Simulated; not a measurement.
Results of a calculation; reference values are marked as such.
Correlation energies from several functionals, in hartree. Species: Fr+ [Rn]; Se4+ [Ar] 3d10 4s2; Rh4+ [Kr] 4d5; Kr [Kr]. Level of theory: non-relativistic Kohn-Sham, exchange-only LDA, spin-polarised, spherical densities, point nucleus (a radial shooting solver on a logarithmic mesh with Libxc functionals). Every spin shell is full or empty, so the densities are truly spherical. Functionals are evaluated on that one density, not self-consistently.

functional      Fr+     Se4+     Rh4+       Kr
PW92        -9.0583  -2.8606  -3.9636  -3.2661
VWN5        -9.0941  -2.8740  -3.9819  -3.2807
PZ          -9.0690  -2.8579  -3.9549  -3.2643
Chachiyo    -8.9619  -2.8210  -3.9062  -3.2185
PBEsol      -5.9913  -1.7115  -2.4488  -2.0110
LYP         -4.6945  -1.5120  -2.0679  -1.7486
P86         -6.0209  -1.7022  -2.4431  -2.0028
PW91        -5.7450  -1.6288  -2.3405  -1.9080
AM05        -8.5465  -2.6408  -3.6869  -3.0178
OP (B88)    -4.6077  -1.4623  -2.0057  -1.6875
revTPSS     -5.4001  -1.5178  -2.1823  -1.7913
r2SCAN      -5.4029  -1.5161  -2.1569  -1.7728
B95         -6.6666  -1.8301  -2.6348  -2.1088
Tao-Mo      -5.2396  -1.4291  -2.0757  -1.6817

Cost: 4 timed runs behind this took 0.14 to 0.27 s of wall time each, on one thread (processor not recorded).
